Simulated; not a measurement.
The numbers below are computed, except where a source is named.
F+, 8 electrons, occupied as 1s1.75 2s2 2p4.25 (fractional occupations, a model configuration). Level of theory: scalar-relativistic Kohn-Sham, SCAN, spin-polarised, spherical densities, finite nucleus; open shells are filled with parallel spins first; meta-GGA in the generalised Kohn-Sham scheme; Fermi nuclear charge, rms radius 2.8976 fm (a radial shooting solver on a logarithmic mesh with Libxc functionals).

Normalised radial functions P(r) = r R(r), r in bohr:

r,1s down
0.009362,0.4504
0.01039,0.4951
0.01143,0.5397
0.01269,0.5920
0.01408,0.6486
0.01562,0.7097
0.01733,0.7753
0.01923,0.8455
0.02134,0.9204
0.02368,0.9998
0.02628,1.0837
0.02916,1.1716
0.03235,1.2630
0.0359,1.3574
0.03951,1.4464
0.04384,1.5437
0.04865,1.6407
0.05398,1.7357
0.0599,1.8269
0.06646,1.9119
0.07375,1.9884
0.08183,2.0537
0.0908,2.1049
0.1007,2.1392
0.1118,2.1539
0.124,2.1463
0.1376,2.1146
0.1515,2.0626
0.1681,1.9812
0.1865,1.8742
0.207,1.7435
0.2297,1.5919
0.2548,1.4242
0.2828,1.2456
0.3138,1.0624
0.3482,0.8816
0.3863,0.7096
0.4286,0.5530
0.4756,0.4173
0.5278,0.3020
0.5809,0.2149
0.6446,0.1440
0.7153,0.0915
0.7936,0.0548
0.8806,0.0308
0.9771,0.0162
1.084,0.0079
1.203,0.0035
1.335,0.0014
1.481,0.0005
1.644,0.0002
1.824,0.0001
2.007,0.0000
2.228,0.0000
2.472,0.0000
2.743,0.0000
3.043,0.0000
3.377,0.0000
3.747,0.0000

1s down: eigenvalue -701.62 eV, 0 radial nodes, <r> = 0.175 bohr, 90 % of the charge inside 0.312 bohr.

Timing: the calculation behind this needed 0.2 s of wall time on one thread (processor not recorded).
